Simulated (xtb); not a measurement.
Intended: H11Si5, charge +1, singlet, geometry from GFN2-xTB (a state made from the parent by changing its charge), atoms displaced at random by about 0.06 Å a coordinate, GFN2-xTB (xtb 6.7.1).

xtb was given this input:
```
$ xtb mol.xyz --gfn 2 --chrg 1 --uhf 0 --ohess --iterations 3 --json

# file mol.xyz
16

Si    -1.14533849    -0.02223213     1.90281197
Si    -0.01014816    -0.02892263    -0.16297848
Si     0.02323671     2.35139232    -0.70662324
Si    -1.04722381    -1.34654993    -1.55872525
Si     2.20768014    -0.89738672     0.56887284
H     -1.77714945     0.90286235     2.73792079
H     -1.61370601    -1.27085823     2.66259245
H      0.55384259     3.10522195     0.40687370
H      0.74409748     2.56846511    -1.93643194
H     -1.39801317     2.58516560    -0.94262150
H     -0.61155188    -1.19836874    -3.00787472
H     -1.03001239    -2.79247168    -1.23373888
H     -2.47142209    -1.04265013    -1.65557955
H      2.64324740    -0.08894728     1.71634651
H      2.13036462    -2.29590828     0.77224321
H      3.08675142    -0.45873451    -0.52908742
```

The log (banner, timings and long lists left out):

```
          :  Broyden damping             0.4000000          :
          :  net charge                          1          :
          :  unpaired electrons                  0          :
          ...................................................

 iter      E             dE          RMSdq      gap      omega  full diag
   1    -13.7452496 -0.137452E+02  0.835E+00    1.79       0.0  T
   2    -13.8956076 -0.150358E+00  0.608E+00    0.96       1.0  T
   3    -13.8886028  0.700487E-02  0.314E+00    1.79       1.0  T

   *** convergence criteria cannot be satisfied within 3 iterations ***

         #    Occupation            Energy/Eh            Energy/eV
      -------------------------------------------------------------
         1        2.0000           -0.9742706             -26.5113
       ...           ...                  ...                  ...
         9        2.0000           -0.5763545             -15.6834
        10        2.0000           -0.5736884             -15.6109
        11        2.0000           -0.5659630             -15.4006
        12        2.0000           -0.5625255             -15.3071
        13        2.0000           -0.5418533             -14.7446
        14        2.0000           -0.5171813             -14.0732
ERROR STOP

Error termination. Backtrace:
        15        2.0000           -0.5091714             -13.8553 (HOMO)
        16                         -0.4433984             -12.0655 (LUMO)
        17                         -0.3965767             -10.7914
        18                         -0.3875043             -10.5445
        19                         -0.3755871             -10.2202
        20                         -0.3731642             -10.1543
       ...                                ...                  ...
        56                          1.1619882              31.6193
      -------------------------------------------------------------
                  HL-Gap            0.0657731 Eh            1.7898 eV
             Fermi-level           -0.4771962 Eh          -12.9852 eV

########################################################################
[ERROR] Program stopped due to fatal error
-3- Single point calculation terminated
-2- xtb_calculator_singlepoint: Electronic structure method terminated
-1- scf: Self consistent charge iterator did not converge
########################################################################

abnormal termination of xtb
```

### Question
Diagnose this run.

### Answer
--iterations 3 is too few SCF cycles. The run doesn't converge: `-1- scf: Self consistent charge iterator did not converge`. Mend: leave the default.
```diff
-$ xtb mol.xyz --gfn 2 --chrg 1 --uhf 0 --ohess --iterations 3 --json
+$ xtb mol.xyz --gfn 2 --chrg 1 --uhf 0 --ohess --json
```
The mended run converges to -13.79286 Eh.
